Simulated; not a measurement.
# What each rung costs, and what it gives

Saddle point of CH6AlFSe, singlet (CH₄AlF ([CH3][AlH][F]) + H₂Se → CH₄AlFSe ([CH3][Al]([F])[SeH]) + H₂; bonds formed: H2–H5; dative contacts that become bonds: Al1–Se6; bonds broken: Al1–H2, H5–Se6), PBE0-D4/def2-TZVP structure:

```
10
angstrom
Al 0.0658 0.1006 0.5612
H -1.1049 1.3059 0.6069
C 1.4789 0.3405 -0.7408
F 0.2803 -0.5326 2.0776
H -1.7610 0.3824 0.0871
Se -1.9165 -1.1896 -0.4652
H 1.0856 0.7200 -1.6878
H 1.9880 -0.6058 -0.9425
H 2.2280 1.0527 -0.3837
H -2.3444 -1.5740 0.8873
```

Barriers are electronic and count from the start structure reached by relaxing down the imaginary mode.

Computed with an electronic-structure code (basis: as named in each row); correlated methods freeze the cores. Filled d shells of the heavier atoms are correlated. The def2 sets are not built for correlating such inner shells, so the correlated values are less sure here. B3LYP uses VWN-RPA correlation. Extrapolation: Hartree–Fock as exp(−7.88 √X), correlation as X^−2.97.

Times are rough, for one single point on 8 threads of a shared host (Intel Xeon 6975P-C).

The estimate by CCSD(T) at an estimated basis limit (MP2 extrapolated from triple and quadruple zeta, plus CCSD(T) − MP2 in triple zeta) is 0.586 eV.

```tsv
method	basis	time (s)	barrier (eV)	method less estimate
HF	STO-3G	under 1	1.622	1.035
PBE-D4	STO-3G	under 1	0.505	-0.082
SPW92	def2-SVP	under 1	0.108	-0.478
PBE-D4	def2-SVP	under 1	0.273	-0.313
B3LYP-D4	6-31G	under 1	0.734	0.148
PBE0-D4	def2-SVP	under 1	0.420	-0.166
SPW92	def2-TZVPP	under 1	0.141	-0.445
PBE-D4	def2-TZVPP	under 1	0.295	-0.292
B3LYP-D4	def2-TZVPP	under 1	0.516	-0.070
BHLYP-D4	def2-TZVPP	under 1	0.679	0.092
BLYP-D4	def2-TZVPP	1	0.425	-0.162
CAM-B3LYP-D4	def2-TZVPP	1	0.605	0.018
wB97M-V	def2-SVP	1	0.586	0.000
PBE0-D4	def2-TZVPP	1	0.421	-0.165
r2SCAN0-D4	def2-TZVPP	1	0.447	-0.139
r2SCAN-D4	def2-TZVPP	2	0.342	-0.244
CCSD(T)	def2-SVP	2	0.703	0.116
RPA on PBE	def2-TZVPP	2	0.656	0.070
B2PLYP	def2-TZVPP	2	0.565	-0.021
PBE-QIDH	def2-TZVPP	2	0.537	-0.049
wB97X-V	def2-TZVPP	2	0.641	0.054
wB97M-V	def2-TZVPP	3	0.613	0.026
B97M-V	def2-TZVPP	3	0.504	-0.082
MP2	def2-QZVPP	8	0.550	-0.037
CCSD(T)	def2-TZVPP	24	0.629	0.042
```

All methods are single points on the PBE0-D4 structures.

T1 diagnostic: at most 0.011.

Exchanges of this kind with a chalcogen hydride build sulfide and selenide films.

Labels in which every atom is bracketed show which atoms are joined, not bond orders.
